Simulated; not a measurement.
A geometry optimisation was started from the structure below. [SnI3]−, start shape: T-shaped.

```xyz
4

Sn    -0.6816     0.0000     0.0000
I     -0.6816     0.0000     2.7265
I     -0.6816     0.0000    -2.7265
I      2.0448     0.0000     0.0000
```
Charge -1, spin multiplicity 1.

Calculation: PBE-D3(BJ)/def2-TZVPD with def2 ECPs, restricted.

After 8 energy evaluations the energy has fallen by 17.4 kcal/mol and the intended bonds are there, in a shape that is planar with angles of 104°, 104° and 152°. The end point (C2v): first-order saddle, 61i cm⁻¹. The lowest imaginary mode moves mainly Sn1. The symmetry of the start probably held the run here.
Pushed off the saddle, the structure relaxes by a further 14.2 kcal/mol and now the bonds are those of the previous point, in a shape that is pyramidal, angles summing to 299° (now against before: I–Sn 2.89 against 2.87/3.05 Å; sorted bond angles differing by up to 52°). The end point (C3v): minimum.

Final geometry:
```xyz
4

Sn    -0.0771    -1.0181     0.0000
I     -1.2451     0.4315     2.2076
I     -1.2451     0.4315    -2.2076
I      2.5673     0.1421     0.0000
```

Bonds are judged by distance (1.2 times the sum of covalent radii, 1.32 for bridging hydrogen, 1.5 where pieces are held stiffly; atoms across a flat four-ring of two O, N, S or halogen bridges, and doubly bridged s-block atoms, are not joined).
